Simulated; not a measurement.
Reactions of C4H6O2 (`O=CCC1CO1`).

Computed with an electronic-structure code on PBE0-D4/def2-TZVP structures; ΔE is electronic, products minus reactants. CCSD(T)/CBS is the MP2 limit (def2-TZVPP, def2-QZVPP) plus CCSD(T) − MP2 in def2-TZVPP, frozen cores. This one scheme is used for every species. Functionals use def2-TZVPP. One conformer a species, not always the lowest.

```json
{"reaction": "`O=CCC1CO1` + NH₃ → `NC=O` + `CC1CO1`", "CCSD(T)/CBS(def2) (kJ/mol)": "-48"}
{"reaction": "`O=CCC1CO1` + NH₃ → `NCC1CO1` + `C=O`", "CCSD(T)/CBS(def2) (kJ/mol)": "69"}
{"reaction": "`O=CCC1CO1` + `CC` → `CCCC=O` + `C1CO1`", "CCSD(T)/CBS(def2) (kJ/mol)": "12"}
{"reaction": "`O=CCC1CO1` + `SS` → `SSC1CO1` + `CC=O`", "CCSD(T)/CBS(def2) (kJ/mol)": "?"}
{"reaction": "`O=CCC1CO1` + CH₃OH → `COCC=O` + `C1CO1`", "CCSD(T)/CBS(def2) (kJ/mol)": "54"}
{"reaction": "`O=CCC1CO1` + `OC(F)[SiH3]` → `O=COC(F)[SiH3]` + `CC1CO1`", "CCSD(T)/CBS(def2) (kJ/mol)": "?"}
```

**Question.** Fill in the missing values. (Best estimate.)

**Answer.** Computed: `O=CCC1CO1` + `SS` → `SSC1CO1` + `CC=O`: -3.5 kJ/mol; `O=CCC1CO1` + `OC(F)[SiH3]` → `O=COC(F)[SiH3]` + `CC1CO1`: -39.1 kJ/mol.

Largest T1 diagnostic: 0.016, for `NC=O`.

Wall-clock times of runs on species here (4 to 13 atoms): PBE0-D4/def2-TZVPP single point (16 runs), 0.3 to 4.4 s each; CCSD(T)/def2-TZVPP single point (16 runs), 1 s to 5.2 min each. They ran on 2 to 4 threads of various AMD EPYC, Arm Neoverse and Intel Xeon processors (where recorded). Some hosts were shared, so the times are rough. The program was a development build.
